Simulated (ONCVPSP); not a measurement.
Cutoff test, palladium (Pd), ONCV

| Property | Result |
| --- | --- |
| Element | Pd (Z = 46) |
| Generator | ONCVPSP 4.0.1 |
| Type | optimised norm-conserving Vanderbilt (ONCV) |
| Functional | PBE |
| Relativity | scalar-relativistic |
| Frozen core | [Ar] 3d10 |
| Valence charge | 18 |
| Reference configuration | 4s2 4p6 4d9.75 (charge +0.25) |
| Partial waves | 4s: rc 1.10 bohr, ncon 4, nbas 8, qcut 7.5 1/bohr, 2 projectors, debl 0.6 Ha; 4p: rc 1.00 bohr, ncon 4, nbas 7, qcut 9.4 1/bohr, 2 projectors, debl 0.2 Ha; 4d: rc 1.75 bohr, ncon 3, nbas 8, qcut 7 1/bohr, 2 projectors, debl 3.5 Ha |
| Local potential | polynomial inside 0.75 bohr (lpopt 5, dvloc0 1 Ha) |
| Core correction | Teter function fitted to the true core (icmod 2), fcfact 0.45 |

In the s channel the program set the typed energies aside and used -3.230, 0.250 Ha. In the p channel the program set the typed energies aside and used -1.975, 0.250 Ha.

Problem. For each optimised wave give the share of its norm inside rc, the residual kinetic energy above qcut (Ha) and the cutoffs (Ha) for errors of 10, 1, 0.1 and 0.01 mHa per electron.

Solution.

| wave | norm inside rc | residual KE | 10 mHa | 1 mHa | 0.1 mHa | 0.01 mHa |
| --- | --- | --- | --- | --- | --- | --- |
| 4s | 0.715 | 4.3e-03 | 25.1 | 77.5 | 142.7 | 191.1 |
| s projector 2 | 0.018 | 4.5e-04 | 16.8 | 25.4 | 46.1 | 95.3 |
| 4p | 0.495 | 1.0e-03 | 33.5 | 44.4 | 118.7 | 145.5 |
| p projector 2 | 0.046 | 2.1e-04 | 14.1 | 35.7 | 74.8 | 193.4 |
| 4d | 0.695 | 7.2e-05 | 17.1 | 20.8 | 24.0 | 82.0 |
| d projector 2 | 0.157 | 7.7e-04 | 19.8 | 24.1 | 54.4 | 111.8 |

The occupied waves need 77 Ha and 143 Ha for 1 and 0.1 mHa. Note: no bound ghost flagged; GHOST(+) flagged for s at 87.8 eV.

Run time: the ONCVPSP run behind this took 2.7 s of wall time on one thread (processor not recorded).
